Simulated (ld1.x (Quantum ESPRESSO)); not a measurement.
Am: ultrasoft pseudisation with PBE, fully relativistic reference atom.

ld1.x (Quantum ESPRESSO) 7.5 was run on this input:

```
&input
   title='Am', zed=95., rel=2, dft='PBE', iswitch=3,
   config='[Rn] 5f7 6d0 7s1 7p0', rel_dist='average',
   nld=7, rlderiv=5.00, eminld=-6.0, emaxld=5.0, deld=0.02
 /
 &inputp
   pseudotype=3, tm=.true., lloc=-1, rcloc=1.55,
   nlcc=.true.,
   which_augfun='PSQ', rmatch_augfun=0.85,
   file_pseudopw='Am.UPF', file_wfcaegen='ae.wfc', file_wfcncgen='nc.wfc', file_beta='beta', file_chi='chi', file_wfcusgen='us.wfc'
 /
8
6S  1  0   2.00   0.00  1.75  1.90  0.0
7S  2  0   1.00   0.00  1.75  1.90  0.0
6P  2  1   6.00   0.00  3.00  3.55  0.0
7P  3  1   0.00   0.00  3.00  3.55  0.0
6D  3  2   0.00   0.00  3.60  4.60  0.0
6D  3  2   0.00  -0.20  3.60  4.60  0.0
5F  4  3   7.00   0.00  1.05  1.45  0.0
5F  4  3   0.00   1.40  1.05  1.45  0.0
 &test
   configts(1)='5f7 6s2 6p6 6d0 7s1 7p0'
 /
```

Command:

```bash
ld1.x < Am.in > Am.out
```

Resulting log (shortened: banner, matrices, multipoles, cross overlaps and the repeated all-electron block are left out):

```
[... start of the log left out ...]

     Wfc 7P LC norm =  0.99997302 SC norm =  0.00002682 missing  0.00000015

     Wfc 7P LC norm =  0.99997864 SC norm =  0.00001979 missing  0.00000157

     Wfc 6D LC norm =  0.99993253 SC norm =  0.00006745 missing  0.00000002

     Wfc 6D LC norm =  0.99994095 SC norm =  0.00005850 missing  0.00000055

     Wfc 5F LC norm =  0.99963243 SC norm =  0.00036757 missing  0.00000000

     Wfc 5F LC norm =  0.99965370 SC norm =  0.00034628 missing  0.00000002
      Wfc-us  6S rcutus= 1.908  Estimated cut-off energy=    14.64 Ry
      Wfc-us  7S rcutus= 1.908  Estimated cut-off energy=    27.45 Ry
      Wfc-us  6P rcutus= 3.565  Estimated cut-off energy=     7.24 Ry
      Wfc-us  6P rcutus= 3.565  Estimated cut-off energy=     7.02 Ry
      Wfc-us  7P rcutus= 3.565  Estimated cut-off energy=     5.70 Ry
      Wfc-us  7P rcutus= 3.565  Estimated cut-off energy=    13.19 Ry
      Wfc-us  6D rcutus= 4.577  Estimated cut-off energy=     5.69 Ry
      Wfc-us  6D rcutus= 4.577  Estimated cut-off energy=     5.65 Ry
      Wfc-us  6D rcutus= 4.577  Estimated cut-off energy=     9.88 Ry
      Wfc-us  6D rcutus= 4.577  Estimated cut-off energy=     9.48 Ry
      Wfc-us  5F rcutus= 1.449  Estimated cut-off energy=    74.81 Ry
      Wfc-us  5F rcutus= 1.449  Estimated cut-off energy=    74.64 Ry
      Wfc-us  5F rcutus= 1.449  Estimated cut-off energy=    92.24 Ry
      Wfc-us  5F rcutus= 1.449  Estimated cut-off energy=    89.41 Ry

     Q pseudized with Bessel functions
     Expected ecutrho=     727.1954 due to l1=  1   l2=  3

 %%%%%%%%%%%%%%%%%%%%%%%%%%%%%%%%%%%%%%%%%%%%%%%%%%%%%%%%%%%%%%%%%%%%%%%%%%%%%%
     Error in routine chargeps (1):
     negative rho
 %%%%%%%%%%%%%%%%%%%%%%%%%%%%%%%%%%%%%%%%%%%%%%%%%%%%%%%%%%%%%%%%%%%%%%%%%%%%%%

     stopping ...
```

The run stopped because the spherical valence density built from the smooth waves and the augmentation charge turned negative at some radius.

The run took about 0.77 s on one core of a shared server CPU.
